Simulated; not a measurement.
Te2+, 50 electrons, occupied as [Kr] 4d10 5s2 5p2 (the NIST ground configuration). Calculated with a radial shooting solver on a logarithmic mesh with Libxc functionals: scalar-relativistic Kohn-Sham, r2SCAN, spin-unpolarised, spherical densities, finite nucleus; meta-GGA in the generalised Kohn-Sham scheme; Fermi nuclear charge, rms radius 4.7423 fm.

Unscreened Slater integrals over Kohn-Sham orbitals (cm^-1).

\begin{tabular}{lr}
integral & value \\ \hline
F0(5p,5p) & 84730 \\
F2(5p,5p) & 46033 \\
F0(5p,5s) & 90907 \\
G1(5p,5s) & 60645 \\
F0(5p,4d) & 105680 \\
F2(5p,4d) & 29342 \\
G1(5p,4d) & 9457.1 \\
G3(5p,4d) & 8655.9 \\
F0(5p,4p) & 107460 \\
F2(5p,4p) & 24788 \\
G0(5p,4p) & 4770.0 \\
G2(5p,4p) & 6122.4 \\
F0(5s,5s) & 99219 \\
F0(5s,4d) & 121260 \\
G2(5s,4d) & 15302 \\
F0(5s,4p) & 123850 \\
G1(5s,4p) & 8462.3 \\
F0(4d,4d) & 205020 \\
F2(4d,4d) & 103710 \\
F4(4d,4d) & 68691 \\
F0(4d,4p) & 220560 \\
F2(4d,4p) & 111960 \\
G1(4d,4p) & 142360 \\
G3(4d,4p) & 88096 \\
F0(4p,4p) & 240180 \\
F2(4p,4p) & 126360 \\
\end{tabular}

Derived for the open shells (J is the average intra-shell exchange parameter used in DFT+U). 5p: J = F2/5 = 9207 cm^-1.

The run behind this took 0.14 s (wall time) on one thread (processor not recorded).
